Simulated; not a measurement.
Program: an electronic-structure code.

The input (input.yaml):

```yaml
crystal:
  periodic: [false, false, false]
  atoms:
    - { symbol: C, position_ang: [-1.020522, 0.681575, -0.337583] }
    - { symbol: C, position_ang: [-0.239286, -0.301537, 0.554407] }
    - { symbol: Si, position_ang: [1.495364, -0.64657, -0.071728] }
    - { symbol: O, position_ang: [2.238836, -1.987254, -0.039746] }
    - { symbol: H, position_ang: [-1.208835, 0.260219, -1.331333] }
    - { symbol: H, position_ang: [-1.991915, 0.923754, 0.106658] }
    - { symbol: H, position_ang: [-0.477204, 1.623596, -0.474603] }
    - { symbol: H, position_ang: [-0.765633, -1.256618, 0.661714] }
    - { symbol: H, position_ang: [-0.139758, 0.109618, 1.570438] }
    - { symbol: H, position_ang: [-0.870522, 0.781575, -0.337583] }
basis:
  gaussian: { orbitals: "6-31G*" }
hamiltonian:
  xc: b3lyp
  dispersion: d4
neb:
  order_check: false
  images: 5
  f_tol: 0.05
  max_iterations: 6
  final_atoms:
    - { symbol: C, position_ang: [-1.21511961, 0.71065755, -0.2819247] }
    - { symbol: C, position_ang: [-0.21642005, -0.1004232, 0.57020776] }
    - { symbol: Si, position_ang: [1.60010332, 0.26920791, 0.08172783] }
    - { symbol: O, position_ang: [2.05215397, -1.29723337, -0.33678106] }
    - { symbol: H, position_ang: [-1.17148883, 0.4193301, -1.33845297] }
    - { symbol: H, position_ang: [-2.24755637, 0.55776359, 0.05373618] }
    - { symbol: H, position_ang: [-1.01228314, 1.78803201, -0.23211796] }
    - { symbol: H, position_ang: [-0.42046182, -1.17591853, 0.49489465] }
    - { symbol: H, position_ang: [-0.34064535, 0.17879961, 1.62892857] }
    - { symbol: H, position_ang: [2.97172887, -1.35021466, -0.6402173] }
  initial_path: idpp
```

Command:

```bash
$ dft run input.yaml --threads 1 --pin off --max-ram 2048MiB --backend cpu --events-out ev --progress --plain --runs-dir out
```

What happens when this is run, and what is wrong with the input?

The last atom was typed 0.18 Å from the first. The program accepted the input, but its numbers aren't properties of this system. The calculation hadn't finished when its time ran out.

```
WARN: NEB end point (image 0): max|allowed force component| = 1.663e3 eV/Å (the criterion of neb.relax_end_points is 1.000e-2). That is over neb.f_tol: it is no minimum, so the barrier can be far off. Relax it first
NEB end point (image 6): max|allowed force component| = 5.336e-3 eV/Å (the criterion of neb.relax_end_points is 1.000e-2)
NEB iter   1: max|band force component| = 6.639e0 eV/Å  barrier→ = 0.0000 eV  barrier← = 236.8648 eV  Δτ_max = 0.2000 Å  (256 SCF iters)
NEB iter   2: max|band force component| = 4.657e0 eV/Å  barrier→ = 0.0000 eV  barrier← = 236.8648 eV  Δτ_max = 0.2000 Å  (180 SCF iters)
NEB iter   3: max|band force component| = 3.445e0 eV/Å  barrier→ = 0.0000 eV  barrier← = 236.8648 eV  Δτ_max = 0.1013 Å  (168 SCF iters)
NEB iter   4: max|band force component| = 1.749e0 eV/Å  barrier→ = 0.0000 eV  barrier← = 236.8648 eV  Δτ_max = 0.2000 Å  (153 SCF iters)
NEB iter   5: max|band force component| = 1.670e0 eV/Å  barrier→ = 0.0000 eV  barrier← = 236.8648 eV  Δτ_max = 0.2000 Å  (154 SCF iters)
Error: SIGTERM received: run cancelled behind 301 evaluations of the mean field
```

Cost: the B3LYP-D4/6-31G* path search behind this (10 atoms in its input) was stopped at its time limit after 90 s of wall time on one thread of Arm Neoverse V1, with a peak memory of 0.15 GiB. The host was shared with other jobs. The program was a development build.
